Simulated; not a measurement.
Problem. Db, 105 electrons, occupied as [Rn] 5f14 6d3 7s2. All-electron calculation, scalar-relativistic Kohn-Sham, LDA (Slater exchange, VWN5 correlation), spin-polarised, spherical densities, finite nucleus; open shells are filled with parallel spins first (spin-orbit coupling, left out, can overturn this in heavy ions); Fermi nuclear charge, rms radius 5.96 fm (estimated from 0.836 A^(1/3) + 0.57 fm); hard spherical wall at 1.5 bohr. Program: a radial shooting solver on a logarithmic mesh with Libxc functionals. Some entries of the table are withheld. Estimate them.

orbital,occ.,eigenvalue (hartree),<1/r> (bohr^-1)
1s up,1,-5927.246,159.5
1s down,1,-5927.245,159.5
2s up,1,-1163.490,37.69
2s down,1,-1163.466,37.69
2p up,3,-910.6786,28.71
2p down,3,-910.6568,28.71
3s up,1,-300.2449,13.64
3s down,1,-300.2314,13.64
3p up,3,-232.0803,11.19
3p down,3,-232.0663,11.19
3d up,5,-184.6797,10.19
3d down,5,-184.6605,10.19
4s up,1,-77.16952,5.973
4s down,1,-77.14782,5.972
4p up,3,-55.11010,5.017
4p down,3,-55.08884,5.017
4d up,5,-37.10193,4.507
4d down,5,-37.07775,4.507
4f up,7,-19.41744,4.157
4f down,7,-19.39371,4.157
5s up,1,-13.92925,2.749
5s down,1,-13.88388,2.749
5p up,3,-6.98393,2.270
5p down,3,-6.94180,2.269
5d up,5,-0.91801,1.901
5d down,5,-0.87554,1.901
6s up,1,2.75901,1.471
6s down,1,2.82862,1.475
5f up,7,4.84245,1.559
5f down,7,4.89215,1.561
6p up,3,5.76707,1.462
6p down,3,5.84892,1.464
6d up,3,9.38031,1.534
6d down,0,9.46538,1.534
6f up,0,13.75529,(1)
6f down,0,13.83423,(2)
7s up,1,16.52835,1.735
7s down,1,16.58916,1.733
7p up,0,(3),(4)
7p down,0,(5),(6)
7d up,0,24.96825,1.780
7d down,0,25.02645,1.780

Solution. 
(1) 6f up <1/r> (bohr^-1): 1.638
(2) 6f down <1/r> (bohr^-1): 1.636
(3) 7p up eigenvalue (hartree): 20.75113
(4) 7p up <1/r> (bohr^-1): 1.749
(5) 7p down eigenvalue (hartree): 20.80960
(6) 7p down <1/r> (bohr^-1): 1.749

The calculation behind this took 0.32 s of wall time on one thread (processor not recorded).
